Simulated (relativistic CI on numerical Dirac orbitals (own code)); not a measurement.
Calculated levels, Lv⁵⁶⁺

Method of calculation: Dirac-Coulomb-Breit CI, KLI orbitals optimised for each configuration, a model potential for QED, unscaled Slater integrals (own radial code, finite nucleus).

CI space (outside the closed core [Ar] 3d10 4s2): 4p⁶4d¹⁰4f¹⁴, 4p⁶4d¹⁰4f¹³5s, 4p⁶4d¹⁰4f¹²5s², 4p⁶4d¹⁰4f¹³5p, 4p⁶4d¹⁰4f¹²5s5p, 4p⁶4d⁹4f¹⁴5s, 4p⁶4d⁹4f¹³5s², 4p⁶4d¹⁰4f¹³5d, 4p⁶4d¹⁰4f¹²5s5d, 4p⁶4d¹⁰4f¹²5p², 4p⁶4d⁹4f¹³5s5p, 4p⁶4d⁹4f¹⁴5p, 4p⁶4d¹⁰4f¹³5f, 4p⁶4d¹⁰4f¹²5p5d, 4p⁶4d⁸4f¹⁴5s², 4p⁶4d¹⁰4f¹³6s, 4p⁶4d¹⁰4f¹³5g, 4p⁶4d⁹4f¹³5s5d, 4p⁶4d⁹4f¹³5p², 4p⁵4d¹⁰4f¹³5s², 4p⁶4d¹⁰4f¹²5d², 4p⁶4d⁹4f¹⁴5d, 4p⁶4d¹⁰4f¹³6p, 4p⁶4d⁸4f¹⁴5s5p, 4p⁵4d¹⁰4f¹⁴5s, 4p⁶4d⁹4f¹³5p5d, 4p⁶4d¹⁰4f¹³6d, 4p⁵4d¹⁰4f¹³5s5p, 4p⁶4d⁹4f¹⁴5f, 4p⁶4d⁸4f¹⁴5s5d, 4p⁶4d¹⁰4f¹³6f, 4p⁶4d⁸4f¹⁴5p², 4p⁵4d⁹4f¹⁴5s², 4p⁶4d⁹4f¹³5d², 4p⁶4d⁹4f¹⁴6s, 4p⁶4d¹⁰4f¹³7s. Levels of other configurations are missing.

| No. | Configuration | Term | J | E (Ry) | % | Next component (%) | jj configuration (%) |
| --- | --- | --- | --- | --- | --- | --- | --- |
| 1 | 4p⁶4d¹⁰4f¹⁴ | ¹S | 0 | 0.0000 | 100 |  | closed (100) |
| 2 | 4p⁶4d¹⁰4f¹³5s | ³F° | 4 | 32.3402 | 100 |  | 4f7/2^7 5s (100) |
| 3 | 4p⁶4d¹⁰4f¹³5s | ¹F° | 3 | 32.4431 | 54 | 46 ³F° | 4f7/2^7 5s (100) |
| 4 | 4p⁶4d¹⁰4f¹³5s | ³F° | 2 | 35.7356 | 100 |  | 4f5/2^5 4f7/2^8 5s (100) |
| 5 | 4p⁶4d¹⁰4f¹³5s | ³F° | 3 | 35.8188 | 54 | 46 ¹F° | 4f5/2^5 4f7/2^8 5s (100) |
| 6 | 4p⁶4d¹⁰4f¹³5p | ³D | 3 | 41.3764 | 55 | 29 ³F | 4f7/2^7 5p1/2 (100) |
| 7 | 4p⁶4d¹⁰4f¹³5p | ³G | 4 | 41.4459 | 42 | 33 ¹G | 4f7/2^7 5p1/2 (100) |
| 8 | 4p⁶4d¹⁰4f¹³5p | ³G | 3 | 44.7785 | 74 | 19 ¹F | 4f5/2^5 4f7/2^8 5p1/2 (100) |
| 9 | 4p⁶4d¹⁰4f¹³5p | ³F | 2 | 44.9382 | 44 | 33 ¹D | 4f5/2^5 4f7/2^8 5p1/2 (100) |
| 10 | 4p⁶4d¹⁰4f¹²5s² | ³H | 6 | 65.6571 | 91 | 9 ¹I | 4f7/2^6 (99) |
| 11 | 4p⁶4d¹⁰4f¹²5s² | ³F | 4 | 65.8151 | 60 | 36 ¹G | 4f7/2^6 (100) |
| 12 | 4p⁶4d¹⁰4f¹²5s² | ¹D | 2 | 66.4669 | 52 | 31 ³P | 4f7/2^6 (99) |
| 13 | 4p⁶4d¹⁰4f¹²5s² | ³P | 0 | 67.5359 | 53 | 46 ¹S | 4f7/2^6 (98) |
| 14 | 4p⁶4d¹⁰4f¹³5p | ¹D | 2 | 67.9697 | 54 | 41 ³D | 4f7/2^7 5p3/2 (98) |
| 15 | 4p⁶4d¹⁰4f¹³5p | ³G | 5 | 68.0101 | 100 |  | 4f7/2^7 5p3/2 (100) |
| 16 | 4p⁶4d¹⁰4f¹³5p | ¹F | 3 | 68.1553 | 42 | 39 ³D | 4f7/2^7 5p3/2 (99) |
| 17 | 4p⁶4d¹⁰4f¹³5p | ³F | 4 | 68.3707 | 72 | 24 ¹G | 4f7/2^7 5p3/2 (100) |
| 18 | 4p⁶4d¹⁰4f¹²5s² | ³H | 5 | 68.9748 | 100 |  | 4f5/2^5 4f7/2^7 (100) |
| 19 | 4p⁶4d¹⁰4f¹²5s² | ¹G | 4 | 69.1876 | 39 | 37 ³F | 4f5/2^5 4f7/2^7 (99) |
| 20 | 4p⁶4d¹⁰4f¹²5s² | ³F | 3 | 69.2480 | 100 |  | 4f5/2^5 4f7/2^7 (100) |
| 21 | 4p⁶4d¹⁰4f¹²5s² | ³P | 2 | 69.8169 | 57 | 37 ³F | 4f5/2^5 4f7/2^7 (98) |
| 22 | 4p⁶4d¹⁰4f¹²5s² | ¹I | 6 | 69.9173 | 91 | 9 ³H | 4f5/2^5 4f7/2^7 (99) |
| 23 | 4p⁶4d¹⁰4f¹²5s² | ³P | 1 | 70.2038 | 100 |  | 4f5/2^5 4f7/2^7 (100) |
| 24 | 4p⁶4d¹⁰4f¹³5p | ³D | 1 | 71.2179 | 99 |  | 4f5/2^5 4f7/2^8 5p3/2 (99) |
| 25 | 4p⁶4d¹⁰4f¹³5p | ³G | 4 | 71.4853 | 54 | 42 ¹G | 4f5/2^5 4f7/2^8 5p3/2 (100) |
| 26 | 4p⁶4d¹⁰4f¹³5p | ³F | 2 | 71.5792 | 53 | 34 ³D | 4f5/2^5 4f7/2^8 5p3/2 (99) |
| 27 | 4p⁶4d¹⁰4f¹³5p | ³F | 3 | 71.7288 | 49 | 25 ¹F | 4f5/2^5 4f7/2^8 5p3/2 (99) |
| 28 | 4p⁶4d¹⁰4f¹²5s² | ³H | 4 | 72.4827 | 72 | 25 ¹G | 4f5/2^4 4f7/2^8 (99) |
| 29 | 4p⁶4d¹⁰4f¹²5s² | ³F | 2 | 73.0246 | 46 | 42 ¹D | 4f5/2^4 4f7/2^8 (99) |
| 30 | 4p⁶4d¹⁰4f¹²5s5p | ⁵G° | 6 | 73.6752 | 37 | 19 ⁵H° | 4f7/2^6 5s 5p1/2 (99) |
| 31 | 4p⁶4d¹⁰4f¹²5s5p | ³G° | 4 | 73.8493 | 22 | 20 ³F° | 4f7/2^6 5s 5p1/2 (100) |
| 32 | 4p⁶4d⁹4f¹⁴5s | ³D | 3 | 73.9961 | 98 | 1 4p⁶4d¹⁰4f¹³5p ³D | 4d5/2^5 5s (98) |
| 33 | 4p⁶4d⁹4f¹⁴5s | ¹D | 2 | 74.2089 | 58 | 40 ³D | 4d5/2^5 5s (98) |
| 34 | 4p⁶4d¹⁰4f¹²5s5p | ³I° | 7 | 74.3039 | 46 | 26 ⁵H° | 4f7/2^6 5s 5p1/2 (99) |
| 35 | 4p⁶4d¹⁰4f¹²5s² | ¹S | 0 | 74.3540 | 53 | 46 ³P | 4f5/2^4 4f7/2^8 (98) |
| 36 | 4p⁶4d¹⁰4f¹²5s5p | ³H° | 6 | 74.3666 | 28 | 23 ³I° | 4f7/2^6 5s 5p1/2 (99) |
| 37 | 4p⁶4d¹⁰4f¹²5s5p | ³G° | 5 | 74.3762 | 41 | 21 ³H° | 4f7/2^6 5s 5p1/2 (99) |
| 38 | 4p⁶4d¹⁰4f¹²5s5p | ³G° | 5 | 74.4750 | 39 | 16 ⁵F° | 4f7/2^6 5s 5p1/2 (100) |
| 39 | 4p⁶4d¹⁰4f¹²5s5p | ³F° | 4 | 74.5110 | 26 | 21 ¹G° | 4f7/2^6 5s 5p1/2 (100) |
| 40 | 4p⁶4d¹⁰4f¹²5s5p | ³D° | 2 | 74.5128 | 27 | 25 ³F° | 4f7/2^6 5s 5p1/2 (99) |
| 41 | 4p⁶4d¹⁰4f¹²5s5p | ³D° | 3 | 74.5166 | 25 | 24 ³F° | 4f7/2^6 5s 5p1/2 (100) |
| 42 | 4p⁶4d¹⁰4f¹²5s5p | ³D° | 3 | 75.1443 | 28 | 26 ³F° | 4f7/2^6 5s 5p1/2 (99) |
| 43 | 4p⁶4d¹⁰4f¹²5s5p | ³D° | 1 | 75.1454 | 39 | 21 ³P° | 4f7/2^6 5s 5p1/2 (99) |
| 44 | 4p⁶4d¹⁰4f¹²5s5p | ³F° | 2 | 75.1520 | 25 | 23 ¹D° | 4f7/2^6 5s 5p1/2 (99) |
| 45 | 4p⁶4d¹⁰4f¹²5s5p | ³P° | 0 | 75.5845 | 63 | 31 ⁵D° | 4f7/2^6 5s 5p1/2 (99) |

Energies count from the lowest computed level; ° marks odd parity. Filled j subshells are mostly left out of the jj labels.

The mean weight of the leading LS term, summed over parents, in these 45 levels is 59 %, and that of the leading jj configuration (from the same eigenvectors) 99 %, so jj coupling describes them better and the LS labels are nominal.

At this charge energies of transitions that change n are usually good to better than 1 %, and those within a shell (Δn = 0) to a few per cent.

LS names give the leading component of a level, which can be under half, so a name can repeat, a term be missing and a line seem to break the LS rules.

Time and hardware: the run behind this took 8.2 s on one thread (processor not recorded).
